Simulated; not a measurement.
Born–Oppenheimer molecular dynamics of C3H8BFOSi (15 atoms, charge 0, multiplicity 1). It starts from a relaxed structure.

These are results of an electronic-structure code, UKS PBE-D4/STO-3G, not measurements.

```
ensemble        : NVT, Langevin thermostat
time step       : 0.5 fs
steps asked     : 237
set temperature : 2000 K
friction        : 0.005 /fs
seed            : 150423
```

First frame:

```xyz
15
Properties=species:S:1:pos:R:3
C -2.013 0.298 -0.118
C -0.725 -0.288 0.588
O -0.895 0.005 2.022
F -0.664 -1.694 0.384
C 0.610 0.362 0.027
B 1.975 -0.069 0.480
Si 2.005 -0.067 -1.390
H -1.972 0.101 -1.206
H -2.920 -0.177 0.300
H -2.071 1.389 0.049
H 0.050 -0.236 2.379
H 0.410 1.373 -0.371
H 2.299 -0.833 1.312
H 1.900 1.091 -2.264
H 1.988 -1.306 -2.163
```

Task: How far do the bonds stretch over the last three quarters of this one trajectory? (Pairs bonded in most of those frames.)

Result: 
```json
{"bond": "C1–C2", "mean (Å)": "1.596", "spread (Å)": "0.035", "shortest": "1.54", "longest": "1.67"}
{"bond": "C1–H8", "mean (Å)": "1.119", "spread (Å)": "0.040", "shortest": "1.04", "longest": "1.21"}
{"bond": "C1–H9", "mean (Å)": "1.127", "spread (Å)": "0.060", "shortest": "1.01", "longest": "1.25"}
{"bond": "C1–H10", "mean (Å)": "1.124", "spread (Å)": "0.040", "shortest": "1.04", "longest": "1.21"}
{"bond": "C2–O3", "mean (Å)": "1.483", "spread (Å)": "0.030", "shortest": "1.42", "longest": "1.55"}
{"bond": "C2–F4", "mean (Å)": "1.424", "spread (Å)": "0.055", "shortest": "1.34", "longest": "1.53"}
{"bond": "C2–C5", "mean (Å)": "1.613", "spread (Å)": "0.068", "shortest": "1.51", "longest": "1.75"}
{"bond": "O3–H11", "mean (Å)": "1.042", "spread (Å)": "0.020", "shortest": "1.00", "longest": "1.08"}
{"bond": "C5–B6", "mean (Å)": "1.486", "spread (Å)": "0.024", "shortest": "1.44", "longest": "1.53"}
{"bond": "C5–Si7", "mean (Å)": "2.158", "spread (Å)": "0.052", "shortest": "2.06", "longest": "2.22"}
{"bond": "C5–H12", "mean (Å)": "1.119", "spread (Å)": "0.055", "shortest": "1.01", "longest": "1.21"}
{"bond": "B6–Si7", "mean (Å)": "1.904", "spread (Å)": "0.093", "shortest": "1.75", "longest": "2.04"}
{"bond": "B6–H13", "mean (Å)": "1.182", "spread (Å)": "0.041", "shortest": "1.11", "longest": "1.26"}
{"bond": "Si7–H14", "mean (Å)": "1.470", "spread (Å)": "0.053", "shortest": "1.35", "longest": "1.58"}
{"bond": "Si7–H15", "mean (Å)": "1.503", "spread (Å)": "0.124", "shortest": "1.31", "longest": "1.70"}
```

Mean temperature of the second half: 1133 K. The mean temperature of the second half is 43 % below the set value. A run of 0.12 ps of so small a system gives no equilibrium averages. Limits of this set-up: minimal basis.

The run took 19 min on 1 thread of Arm Neoverse V2, with other jobs on the host, peak memory 0.14 GiB.
